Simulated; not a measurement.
Values are calculated unless marked as measured or tabulated.
Np, 93 electrons, occupied as [Rn] 5f4 6d1 7s2.

Level of theory: scalar-relativistic Kohn-Sham, PBE, spin-polarised, spherical densities, finite nucleus; open shells are filled with parallel spins first (spin-orbit coupling, left out, can overturn this in heavy ions); Fermi nuclear charge, rms radius 5.7436 fm (a radial shooting solver on a logarithmic mesh with Libxc functionals).

Energy parts (eV):
total: -782283.64
kinetic: 922892.62
electron-nucleus: -1982780.68
Hartree: 290693.87
exchange-correlation: -13089.45

Orbitals (lengths in bohr, moments of r in powers of bohr):
[
 {"orbital": "1s down", "occ.": "1", "eigenvalue (eV)": "-119024.4", "<r^4>": "1.850e-07", "<1/r>": "125.0"},
 {"orbital": "1s up", "occ.": "1", "eigenvalue (eV)": "-119024.4", "<r^4>": "1.850e-07", "<1/r>": "125.0"},
 {"orbital": "2s up", "occ.": "1", "eigenvalue (eV)": "-22350.46", "<r^4>": "0.00002520", "<1/r>": "29.47"},
 {"orbital": "2s down", "occ.": "1", "eigenvalue (eV)": "-22350.44", "<r^4>": "0.00002520", "<1/r>": "29.47"},
 {"orbital": "2p up", "occ.": "3", "eigenvalue (eV)": "-18512.54", "<r^4>": "0.00002316", "<1/r>": "24.49"},
 {"orbital": "2p down", "occ.": "3", "eigenvalue (eV)": "-18512.53", "<r^4>": "0.00002316", "<1/r>": "24.49"},
 {"orbital": "3s up", "occ.": "1", "eigenvalue (eV)": "-5664.648", "<r^4>": "0.0008881", "<1/r>": "10.86"},
 {"orbital": "3s down", "occ.": "1", "eigenvalue (eV)": "-5664.271", "<r^4>": "0.0008880", "<1/r>": "10.86"},
 {"orbital": "3p up", "occ.": "3", "eigenvalue (eV)": "-4601.438", "<r^4>": "0.001067", "<1/r>": "9.458"},
 {"orbital": "3p down", "occ.": "3", "eigenvalue (eV)": "-4601.045", "<r^4>": "0.001067", "<1/r>": "9.458"},
 {"orbital": "3d up", "occ.": "5", "eigenvalue (eV)": "-3690.900", "<r^4>": "0.0008248", "<1/r>": "8.764"},
 {"orbital": "3d down", "occ.": "5", "eigenvalue (eV)": "-3690.590", "<r^4>": "0.0008247", "<1/r>": "8.765"},
 {"orbital": "4s up", "occ.": "1", "eigenvalue (eV)": "-1453.650", "<r^4>": "0.01785", "<1/r>": "4.742"},
 {"orbital": "4s down", "occ.": "1", "eigenvalue (eV)": "-1453.397", "<r^4>": "0.01785", "<1/r>": "4.742"},
 {"orbital": "4p up", "occ.": "3", "eigenvalue (eV)": "-1106.246", "<r^4>": "0.02489", "<1/r>": "4.163"},
 {"orbital": "4p down", "occ.": "3", "eigenvalue (eV)": "-1106.036", "<r^4>": "0.02489", "<1/r>": "4.163"},
 {"orbital": "4d up", "occ.": "5", "eigenvalue (eV)": "-760.8174", "<r^4>": "0.03121", "<1/r>": "3.761"},
 {"orbital": "4d down", "occ.": "5", "eigenvalue (eV)": "-760.5869", "<r^4>": "0.03118", "<1/r>": "3.760"},
 {"orbital": "4f up", "occ.": "7", "eigenvalue (eV)": "-396.6915", "<r^4>": "0.03541", "<1/r>": "3.418"},
 {"orbital": "4f down", "occ.": "7", "eigenvalue (eV)": "-396.3240", "<r^4>": "0.03532", "<1/r>": "3.418"},
 {"orbital": "5s up", "occ.": "1", "eigenvalue (eV)": "-325.6856", "<r^4>": "0.3190", "<1/r>": "2.144"},
 {"orbital": "5s down", "occ.": "1", "eigenvalue (eV)": "-324.4177", "<r^4>": "0.3167", "<1/r>": "2.148"},
 {"orbital": "5p up", "occ.": "3", "eigenvalue (eV)": "-217.8640", "<r^4>": "0.5273", "<1/r>": "1.847"},
 {"orbital": "5p down", "occ.": "3", "eigenvalue (eV)": "-216.1728", "<r^4>": "0.5226", "<1/r>": "1.852"},
 {"orbital": "5d up", "occ.": "5", "eigenvalue (eV)": "-105.3683", "<r^4>": "1.077", "<1/r>": "1.534"},
 {"orbital": "5d down", "occ.": "5", "eigenvalue (eV)": "-103.2305", "<r^4>": "1.068", "<1/r>": "1.540"},
 {"orbital": "6s up", "occ.": "1", "eigenvalue (eV)": "-50.7060", "<r^4>": "7.590", "<1/r>": "0.9191"},
 {"orbital": "6s down", "occ.": "1", "eigenvalue (eV)": "-48.3026", "<r^4>": "7.762", "<1/r>": "0.9144"},
 {"orbital": "6p up", "occ.": "3", "eigenvalue (eV)": "-24.7275", "<r^4>": "18.91", "<1/r>": "0.7284"},
 {"orbital": "6p down", "occ.": "3", "eigenvalue (eV)": "-22.7092", "<r^4>": "19.98", "<1/r>": "0.7198"},
 {"orbital": "5f up", "occ.": "4", "eigenvalue (eV)": "-5.1100", "<r^4>": "14.32", "<1/r>": "0.9634"},
 {"orbital": "7s up", "occ.": "1", "eigenvalue (eV)": "-4.5470", "<r^4>": "479.1", "<1/r>": "0.3178"},
 {"orbital": "7s down", "occ.": "1", "eigenvalue (eV)": "-3.8621", "<r^4>": "589.6", "<1/r>": "0.3028"},
 {"orbital": "5f down", "occ.": "0", "eigenvalue (eV)": "-2.7938", "<r^4>": "20.13", "<1/r>": "0.9478"},
 {"orbital": "6d up", "occ.": "1", "eigenvalue (eV)": "-2.6555", "<r^4>": "279.9", "<1/r>": "0.4144"},
 {"orbital": "6d down", "occ.": "0", "eigenvalue (eV)": "-1.6198", "<r^4>": "493.1", "<1/r>": "0.3787"}
]

The highest occupied level is 6d up at -2.655 eV. The configuration is held as typed, so some empty levels lie below it. For comparison, the ionisation energy in NIST's Atomic Spectra Database is 6.266 eV (measured). In exact Kohn-Sham theory the highest level is minus the ionisation energy, but local and semilocal functionals leave it too shallow, through self-interaction and a potential that decays too fast; potentials with the right tail come closer. The electron density at the nucleus is 7.466e+06 e/bohr^3 (large components only). The density falls to 0.001 e/bohr^3 at r = 5.31 bohr. Spin moment in Bohr magnetons: 5. The spin density at the nucleus is 1.33 e/bohr^3 (1s 0.08, 2s -1.36, 3s -9.04, 4s 9.12, 5s -39.61, 6s 21.07, 7s 21.09).

Cost: the calculation behind this took 0.19 s (wall time) on one thread (processor not recorded).
